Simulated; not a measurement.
Results of a calculation; reference values are marked as such.
All-electron atom: Np92+ in 1s1 (the NIST ground configuration). Level of theory: non-relativistic Kohn-Sham, LB94 model potential, spin-polarised, spherical densities, point nucleus; open shells are filled with parallel spins first (spin-orbit coupling, left out, can overturn this in heavy ions); relativity is left out, which matters for an element this heavy (a radial shooting solver on a logarithmic mesh with Libxc functionals).

Unscreened Slater integrals over Kohn-Sham orbitals (eV). They are taken over the spin-up orbitals. Empty in this configuration: 2s.

\begin{tabular}{lr}
integral & value \\ \hline
F0(1s,1s) & 1581.0 \\
F0(1s,2s) & 530.57 \\
G0(1s,2s) & 55.462 \\
F0(2s,2s) & 380.16 \\
\end{tabular}

Cost: the run behind this needed 0.06 s on one thread (processor not recorded).
